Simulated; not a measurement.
Reaction (redistribution): `C[N]([GeH3])[SiH2]F` + `BC[SiH2]F` → `F[SiH2]C[SiH2]F` + `B[N](C)[GeH3]`

Gas-phase electronic energies from the program, PBE0-D4/def2-TZVP geometries. CBS: MP2 limit from def2 TZ/QZ plus the TZ coupled-cluster correction, frozen cores. Functionals use def2-TZVPP. For Ge outer-core shells are correlated without core-valence functions, which leaves a few kJ/mol of doubt a bond. Scalar relativity is left out up to krypton. Each species was taken in one conformer, which may not be the lowest.

```
             level  ΔE (kJ/mol)  difference from CCSD(T)/CBS
         revPBE-D4        -69.1                         -2.8
           BLYP-D4        -68.8                         -2.5
         r2SCAN-D4        -67.7                         -1.4
      CAM-B3LYP-D4        -67.3                         -1.0
           ωB97X-V        -65.2                          1.1
           ωB97M-V        -66.3                          0.0
              PBE0        -69.7                         -3.4
           r2SCANh        -67.4                         -1.1
           LC-ωPBE        -67.8                         -1.5
RPA@PBE/def2-TZVPP        -68.4                         -2.1
     CCSD/def2-SVP        -74.8                         -8.5
  CCSD(T)/def2-SVP        -77.0                        -10.7
     HF/def2-QZVPP        -57.0                          9.3
    MP2/def2-QZVPP        -65.7                          0.6
     MP2/CBS(def2)        -65.3                          1.0
    CCSD/CBS(def2)        -64.5                          1.8
       CCSD(T)/CBS        -66.3                            0
```

(1) What do rigid-rotor, harmonic-oscillator terms from PBE0-D4/def2-TZVP frequencies (298.15 K, 1 bar) make of the CCSD(T)/CBS value? (An estimate is asked.)

Largest T1 diagnostic among the species: 0.013.

## Answers

(1) The program gave: ΔZPE = +2.7 kJ/mol, ΔH = -64.7 kJ/mol, ΔS = -8 J/(mol·K), ΔG = -62.4 kJ/mol. Modes under 50 cm⁻¹ make the entropy rough.

Leaving LDA and LC-ωPBE aside and taking each functional with its dispersion term where it has one, the values, not all of them listed here, spread over 8.9 kJ/mol, from PBE-D4 to BHLYP-D4. LDA lies −4.0 kJ/mol from PBE without D4. From BLYP to BHLYP (50 % exact exchange), in def2-TZVPP and without D4, ΔE moves by +6.5 kJ/mol.

Wall times of runs on species here (10 to 13 atoms): revPBE-D4/def2-TZVPP single point (4 runs), 1.5 to 9.5 s each on 2 to 4 threads, plus one NVIDIA H100 GPU for one of the runs; BHLYP-D4/def2-TZVPP single point (4 runs), 2.3 to 13 s each on 2 to 4 threads, plus one NVIDIA H100 GPU for one of the runs; B97M-V/def2-TZVPP single point (4 runs), 5.5 to 25 s each on 2 to 4 threads, plus one NVIDIA H100 GPU for one of the runs; PBE0-D4/def2-TZVP vibrational analysis (4 runs), 63 s to 2 min each on 2 to 4 threads, plus one NVIDIA H100 GPU for 2 of the runs. They ran on various AMD EPYC and Arm Neoverse processors (where recorded). Some hosts and some GPUs were shared with other jobs. The program was a development build.
